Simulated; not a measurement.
`F[SiH2]C[SiH2]Cl` and `F[SiH2][CH2][GeH3]` differ in one atom or group.

PBE0-D4/def2-TZVP geometries, multiplicity 1. Each molecule was computed in one conformer, which needn't be the lowest.

Scalar relativity is left out up to krypton.

```csv
property,`F[SiH2]C[SiH2]Cl`
HOMO energy (B3LYP/def2-TZVPP) / eV,-8.63
HOMO–LUMO gap (PBE0/def2-TZVPP) / eV,8.33
HOMO–LUMO gap (ωB97M-V/def2-TZVPP) / eV,12.32
"ideal-gas entropy at 298 K and 1 bar (rigid rotor, harmonic PBE0-D4/def2-TZVP) / J/(mol·K)",381
zero-point energy (PBE0-D4/def2-TZVP) / kJ/mol,173.8
size of the dipole moment (ωB97M-V/def2-TZVPP) / D,0.61
```

Question: What does the change do to each property? (Best estimate.)

Answer: the program gave:
```csv
property,`F[SiH2][CH2][GeH3]`,shift
HOMO energy (B3LYP/def2-TZVPP) / eV,-8.68,-0.05
HOMO–LUMO gap (PBE0/def2-TZVPP) / eV,8.97,0.64
HOMO–LUMO gap (ωB97M-V/def2-TZVPP) / eV,12.88,0.56
"ideal-gas entropy at 298 K and 1 bar (rigid rotor, harmonic PBE0-D4/def2-TZVP) / J/(mol·K)",362,-19
zero-point energy (PBE0-D4/def2-TZVP) / kJ/mol,184.7,10.9
size of the dipole moment (ωB97M-V/def2-TZVPP) / D,1.42,0.81
```

Dipoles are sizes alone; their direction can turn. Modes under 60 cm⁻¹, often nearly free rotors, make the harmonic entropy too high.

Positive LUMOs are unbound, so they and the gaps depend on the basis.

B3LYP here is the variant with VWN-RPA as its local correlation; programs differ in this.

Wall-clock times of runs on species here (11 atoms): PBE0-D4/def2-TZVPP single point (2 runs), 2.7 to 3.2 s each; B97M-V/def2-TZVPP single point (2 runs), 7 to 8 s each; wB97M-V/def2-TZVPP single point (2 runs), 10 to 12 s each; PBE0-D4/def2-TZVP relaxation (2 runs), 17 to 18 s each; PBE0-D4/def2-TZVP vibrational analysis (2 runs), 2.2 min each. They ran on 4 threads of Arm Neoverse V2 (where recorded). Some hosts were shared, and the program was a development build.
